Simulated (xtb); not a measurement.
C₃H₅ (SMILES [CH2]C=C), doublet, from a rough starting geometry.

Here is a job for xtb.
```
$ xtb mol.xyz --gfn 2 --uhf 1 --opt vtight --json

# file mol.xyz
8

C     -0.68957479     0.45347626    -0.87364352
C      0.04857198    -0.36243676    -0.21218339
C      0.64056128    -0.16465023     0.97538400
H     -1.18205448     0.18118823    -1.86946580
H     -0.89197783     1.46890496    -0.49235682
H      0.29765688    -1.43283267    -0.57148631
H      1.23642431    -0.88840936     1.57630612
H      0.46382962     0.71279898     1.50124568
```

Task: Give the total energy at the end of the optimisation at the level GFN2-xTB (xtb 6.7.1).

Result: -8.8697 Eh

Task: Give the dipole moment at the level GFN2-xTB.

Result: 0.01 D
